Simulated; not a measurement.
Coulomb parameter of the 5f shell of the uranium ion U3+ in the model configuration [Rn] 5f2 7p1, as a second difference U = [E(n + 1) + E(n - 1) - 2 E(n)] / (1)^2 with all orbitals relaxed. "Bare": the charge of the atom changes with n. "Screened": the 7p shell takes up the change at fixed total charge, which measures U(5f,5f) + U(7p,7p) - 2 U(5f,7p). Calculated with a radial shooting solver on a logarithmic mesh with Libxc functionals: scalar-relativistic Kohn-Sham, BLYP, spin-unpolarised, spherical densities, point nucleus.

[
 {"case": "start", "configuration": "[Rn] 5f2 7p1", "E - E(n) (eV)": "0.000"},
 {"case": "bare +1", "configuration": "[Rn] 5f3 7p1", "E - E(n) (eV)": "-25.370"},
 {"case": "bare -1", "configuration": "[Rn] 5f1 7p1", "E - E(n) (eV)": "39.296"},
 {"case": "screened +1", "configuration": "[Rn] 5f3", "E - E(n) (eV)": "-11.547"},
 {"case": "screened -1", "configuration": "[Rn] 5f1 7p2", "E - E(n) (eV)": "16.538"}
]

U(bare) = 13.927 eV, U(screened by 7p) = 4.991 eV, against the Slater integral F0(5f,5f) = 18.466 eV with frozen orbitals.

Cost: 5 timed runs behind this took 0.2 to 0.21 s of wall time each (median 0.21 s), on one thread (processor not recorded).
